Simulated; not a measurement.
Results of a calculation; reference values are marked as such.
Sc III, 19 electrons, occupied as [Ar] 3d1.

Level of theory: non-relativistic Kohn-Sham, PBE, spin-polarised, spherical densities, point nucleus; open shells are filled with parallel spins first (a radial shooting solver on a logarithmic mesh with Libxc functionals).

Energy parts (hartree):
part                       energy
total                  -759.67442
kinetic                 758.97701
electron-nucleus      -1787.78714
Hartree                 307.48415
exchange-correlation    -38.34844

Orbitals (lengths in bohr, moments of r in powers of bohr; r(max) is where P^2 peaks; r(90%) holds 90 % of the orbital's charge):
\begin{tabular}{lrrrrrr}
orbital & occ. & eigenvalue (hartree) & r(90%) & r(max) & <1/r> & <r> \\ \hline
1s up & 1 & -161.1986 & 0.131 & 0.04836 & 20.53 & 0.07360 \\
1s down & 1 & -161.1989 & 0.131 & 0.04836 & 20.53 & 0.07360 \\
2s up & 1 & -17.82538 & 0.538 & 0.2859 & 4.249 & 0.3461 \\
2s down & 1 & -17.81620 & 0.538 & 0.2858 & 4.251 & 0.3460 \\
2p up & 3 & -14.81809 & 0.508 & 0.2332 & 4.182 & 0.3086 \\
2p down & 3 & -14.81109 & 0.508 & 0.2332 & 4.184 & 0.3085 \\
3s up & 1 & -2.57829 & 1.62 & 0.9329 & 1.294 & 1.080 \\
3s down & 1 & -2.54474 & 1.62 & 0.9325 & 1.295 & 1.080 \\
3p up & 3 & -1.81192 & 1.79 & 0.9704 & 1.173 & 1.165 \\
3p down & 3 & -1.77824 & 1.79 & 0.9697 & 1.173 & 1.165 \\
3d up & 1 & -0.67701 & 2.65 & 1.074 & 0.8455 & 1.558 \\
3d down & 0 & -0.64397 & 2.65 & 1.073 & 0.8444 & 1.561 \\
\end{tabular}

The highest occupied level is 3d up at -18.422 eV. Summed over all electrons, <r^2> = 16.34 bohr^2, which gives a Langevin (diamagnetic) susceptibility term of -12.9 x 10^-6 cm^3/mol. The spin density at the nucleus is -0.2179 e/bohr^3 (1s 0.0022, 2s -0.1964, 3s -0.0236), a Fermi contact field of -11.4 T. Virial ratio -V/T = 2.00092. For comparison, the ionisation energy in NIST's Atomic Spectra Database is 24.757 eV (measured). In exact Kohn-Sham theory the highest level is minus the ionisation energy, but local and semilocal functionals leave it too shallow, through self-interaction and a potential that decays too fast; potentials with the right tail come closer. The electron density at the nucleus is 6186 e/bohr^3. The density falls to 0.001 e/bohr^3 at r = 3.10 bohr.

Cost: the run behind this took 0.08 s of wall time on one thread (processor not recorded).
